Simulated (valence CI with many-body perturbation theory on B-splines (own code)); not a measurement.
Values are calculated unless marked as measured or tabulated.
Sensitivity of CI+MBPT for Fr⁶⁺

Method: configuration interaction combined with many-body perturbation theory (CI+MBPT): three valence electrons over a frozen Dirac-Fock core [Xe] 4f14 5d10, radial functions for each j: 6 s, 6 p, 5 d, 3 f, 1 g, with the one-electron correlation potential Σ1 (screened to all orders), the two-electron term Σ2, the three-electron term Σ3, Breit, model QED; selected single and double excitations, second order for the rest, scaled by the run's own slope (own B-spline code, finite nucleus).

Against measured spectra of neutral and singly charged lanthanides and actinides this method errs by a few hundred cm⁻¹ within a configuration and by up to about 5,000 between configurations. No measured levels were compared; by estimate levels hold to about 250 cm⁻¹ or 0.2 % of their energy and the worst to 1 %, as in measured heavy ions of charge 2 to 7; those with d or f electrons hold less well.

The reference run has the lowest level (6s^2 6p1/2) J=1/2 and an ionisation energy of 80.6569 eV. Its largest variational space holds 3756 state functions.

Levels are named by their leading jj configuration (3d3/2^4 stands for four electrons in 3d with j = 3/2), which in mixed levels can hold well under half, so a name can repeat and another be missing. Letters in brackets count levels of one name in rising energy.

Changed runs:
A. scale of Σ1 1 → 0
B. box radius (bohr) 13.698 → 10.54
C. logarithmic knot step 0.27 → 0.33
D. logarithmic knot step 0.27 → 0.8 (bad on purpose)

Excitation energies of the reference run in cm⁻¹, and shifts in cm⁻¹:

```csv
Level,Reference,A,B,C,D
(6s^2 6p3/2) J=3/2,54276,-2345,+0.5,-5.3,-1710
(6s 6p1/2^2) J=1/2,116992,-2440,+1.1,-12,-31482
(6s 6p1/2 6p3/2) J=3/2 [a],155667,-4409,+1.5,-17,-32597
(6s 6p1/2 6p3/2) J=5/2,166873,-4675,+1.5,-17,-32925
(6s 6p1/2 6p3/2) J=3/2 [b],181873,-5029,+1.6,-17,-32746
(6s 6p1/2 6p3/2) J=1/2,189441,-4613,+1.5,-17,-33015
(5f5/2 6s^2) J=5/2,201533,-3220,+0.7,-9.3,-38686
(5f7/2 6s^2) J=7/2,203593,-3884,+0.7,-10,-38079
(6s 6p3/2^2) J=5/2,214782,-7292,+1.9,-21,-32512
(6s^2 6d3/2) J=3/2,224654,-8235,+1.9,-18,-22585
(6s^2 6d5/2) J=5/2,237815,-8402,+2.1,-19,-22538
(6s 6p3/2^2) J=1/2,245804,-7180,+2.0,-22,-34565
Ionisation energy (eV),80.6569,-1.8305,+0.00038,-0.0033,-1.5407
```

Timing: 5 timed runs behind this took 37 to 72 s of wall time each (median 69 s), on one thread of Arm Neoverse V2. The hosts were shared with other jobs, which can slow a run.
